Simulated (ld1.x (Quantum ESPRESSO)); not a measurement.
**plutonium (Pu): TM pseudisation with PBE, scalar-relativistic reference atom.**

ld1.x (Quantum ESPRESSO) 7.5 input, shortened:

```
&input
   title='Pu', zed=94., rel=1, dft='PBE', iswitch=3,
   config='[Rn] 5f6 6d0 7s1 7p1'
 /
 &inputp
   pseudotype=2, tm=.true., lloc=-2, rcloc=2.20,
   nlcc=.true., new_core_ps=.true., rcore=1.25
 /
4
6S  1  0   2.00   0.00  2.40  2.40  0.0
6P  2  1   6.00   0.00  2.00  2.00  0.0
6D  3  2   0.00   0.00  2.35  2.35  0.0
5F  4  3   6.00   0.00  1.60  1.60  0.0
 &test
   configts(1)='5f6 6s2 6p6 6d0 7s1 7p1'
 /
```

Occupied shells without a wave of their own: 7p, 7s. They enter only through the test configuration that unscreens the potential, and ld1.x also counts them in the model core charge.

All-electron outer shells of the reference configuration (PBE, scalar-relativistic, ld1.x):

```csv
shell,level (eV),outermost node (bohr),outermost maximum (bohr)
5p,-224.48,0.39,0.67
5d,-107.46,0.41,0.76
6s,-50.58,0.75,1.29
6p,-23.94,0.85,1.56
7s,-4.79,1.69,3.43
5f,-3.48,0.42,0.99
6d,-2.45,1.03,2.42
7p,-1.67,2.17,5.05
```

(1) Does this generation succeed?

## Answers

(1) No. ld1.x (Quantum ESPRESSO) 7.5 stopped with "run_pseudo: Errors in PS-KS equation": the pseudo-atom solver did not find the valence states with the expected number of nodes, which is the usual sign of a ghost state. Before that it printed "Warning: n=2, l=0 expected 1 nodes, found 2".

The run behind this lasted 1.1 s of wall time on one thread (processor not recorded).
